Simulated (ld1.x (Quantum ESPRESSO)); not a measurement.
## Scattering properties, RRKJ potential for ruthenium

ruthenium (Ru), norm-conserving RRKJ (Kleinman–Bylander form), made with ld1.x (Quantum ESPRESSO) 7.5 (PW91, scalar-relativistic). Core [Ar] 3d10, reference 4s2 4p6 4d6 5s2 5p0. Waves: 4s (bound): rc 1.25 bohr; 4p (bound): rc 1.80 bohr; 4d (bound): rc 1.20 bohr. Local part: the d channel. Core correction: none. rho0 = 0.001.

Occupied shells without a wave of their own: 5s. They enter only through the test configuration that unscreens the potential.

The phase is arctan(r·u′/u) with u = r·R(r), unwrapped; energies in Ry, scanned from -8 to 5 Ry. A pole is an energy at which the radial function vanishes at the test radius. The pseudo phase is shifted by a multiple of π to meet the all-electron one at the reference energy, and phase errors are pseudo minus all-electron; the curves can meet again beyond the range given. Levels narrower than the energy grid can be missing from the lists of poles.

Question: For each channel, where are the poles, and over which energies does the pseudopotential scatter like the atom?

Answer:

| channel | radius (bohr) | reference energy (Ry) | poles, all-electron | poles, pseudo | unbroken range about the reference energy with phases within 0.05 rad | phase error 1 Ry above the reference energy (rad) |
| --- | --- | --- | --- | --- | --- | --- |
| s | 1.96 | -5.86 | -5.59 | -5.59 | the whole range | +0.000 |
| p | 1.96 | -3.65 | -3.16 | -3.16 | below 1.4 | -0.001 |
| d | 1.96 | -0.57 | 0.72 | 0.71 | the whole range | -0.000 |

Phases in the p channel:

```
E (Ry)  all-electron  pseudo
 -8.00         1.359   1.359
 -7.76         1.354   1.353
 -7.52         1.348   1.348
 -7.28         1.341   1.341
 -7.04         1.334   1.334
 -6.80         1.326   1.326
 -6.56         1.317   1.317
 -6.32         1.306   1.306
 -6.08         1.294   1.293
 -5.84         1.278   1.278
 -5.60         1.259   1.259
 -5.36         1.235   1.234
 -5.12         1.201   1.200
 -4.88         1.152   1.151
 -4.64         1.071   1.070
 -4.40         0.914   0.912
 -4.16         0.503   0.500
 -3.92        -0.544  -0.545
 -3.68        -1.219  -1.219
 -3.44        -1.451  -1.451
 -3.20        -1.558  -1.558
 -2.96        -1.620  -1.621
 -2.72        -1.663  -1.663
 -2.48        -1.694  -1.695
 -2.24        -1.720  -1.722
 -2.00        -1.743  -1.744
 -1.76        -1.763  -1.765
 -1.52        -1.782  -1.784
 -1.28        -1.801  -1.804
 -1.04        -1.820  -1.824
 -0.80        -1.840  -1.844
 -0.56        -1.861  -1.866
 -0.32        -1.883  -1.890
 -0.08        -1.908  -1.917
  0.16        -1.936  -1.947
  0.40        -1.968  -1.982
  0.64        -2.006  -2.024
  0.88        -2.050  -2.074
  1.12        -2.103  -2.136
  1.36        -2.169  -2.214
  1.60        -2.253  -2.316
  1.84        -2.360  -2.450
  2.08        -2.500  -2.630
  2.32        -2.683  -2.864
  2.56        -2.913  -3.147
  2.80        -3.182  -3.442
  3.04        -3.456  -3.706
  3.28        -3.699  -3.915
  3.52        -3.895  -4.073
  3.76        -4.046  -4.191
  4.00        -4.161  -4.281
  4.24        -4.249  -4.351
  4.48        -4.319  -4.407
  4.72        -4.375  -4.452
  4.96        -4.420  -4.489
```

Time and hardware: the run behind this needed 5.3 s (wall time) on one thread (processor not recorded).
